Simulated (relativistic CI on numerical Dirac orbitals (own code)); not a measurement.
# What each ingredient does to the levels of Ts73+

Base calculation: Dirac-Coulomb-Breit CI, KLI orbitals optimised for each configuration, model QED (radiative potential, 1s self-energy scaled to tabulated hydrogen-like ionisation energies up to Z = 110 and extrapolated), unscaled Slater integrals.

Configurations in the expansion (outside the closed core [Ar] 3d10): 4s²4p⁶4d⁸, 4s²4p⁶4d⁷4f, 4s²4p⁵4d⁹, 4s²4p⁵4d⁸4f, 4s4p⁶4d⁹, 4s4p⁶4d⁸4f, 4s²4p⁶4d⁷5s, 4s²4p⁶4d⁶4f5s, 4s²4p⁶4d⁷5p, 4s²4p⁵4d⁸5s, 4s²4p⁶4d⁶5s5p, 4s²4p⁶4d⁷5f, 4p⁶4d⁹4f, 4s²4p⁶4d⁷6p, 4s4p⁶4d⁸5p, 4p⁶4d⁹5p, 4p⁶4d¹⁰, 4p⁵4d¹⁰4f, 4p⁶4d⁹5s, 4p⁵4d¹⁰5s, 4p⁵4d⁹4f5s. Double excitations out of closed p, d and f shells are left out; levels of such configurations are missing from the list, as are those of other unlisted configurations, and high levels can miss mixing partners.

Variants: (1) configuration mixing switched off; (2) one mean potential for all configurations. Shifts of the energy above 4s²4p⁶4d⁸ ³F4, in eV, for the lowest level and the first level of each name with at least 55 % of one term (blank where a level changes its place among those of its configuration and J or its character, or is not in the variant):

```
           Level     Base    Δ(1)    Δ(2)
   4s²4p⁶4d⁸ ³F4    0.000   0.000   0.000
   4s²4p⁶4d⁸ ¹S0   24.515  -1.231  -0.003
   4s²4p⁶4d⁸ ³F3  187.997  -0.549  +0.004
   4s²4p⁶4d⁸ ¹G4  199.008  -0.402  +0.003
   4s²4p⁶4d⁸ ³P1  199.165  -0.712  +0.002
   4s²4p⁶4d⁸ ³F2  381.919  -1.113  +0.007
   4s²4p⁶4d⁸ ³P0  401.111  -1.593  +0.005
4s²4p⁶4d⁷4f ³D°1  409.035  -2.965  -0.410
4s²4p⁶4d⁷4f ³P°0  417.662  -3.503  -0.407
  4s²4p⁵4d⁹ ³F°4  553.914  +3.401  -0.519
4s²4p⁶4d⁷4f ⁵D°0  590.507  -3.186  -0.425
```

At this charge energies of transitions that change n are usually good to better than 1 %, and those within a shell (Δn = 0) to a few per cent.

Ionisation energy from the two ground configurations alone: base 5723.25 eV.

LS names give the leading component of a level, which can be under half, so a name can repeat, a term be missing and a line seem to break the LS rules.

Run times: 3 timed runs behind this needed 2.6 to 3.2 s of wall time each, on one thread of Arm Neoverse V1. The hosts were shared with other jobs, which can slow a run.
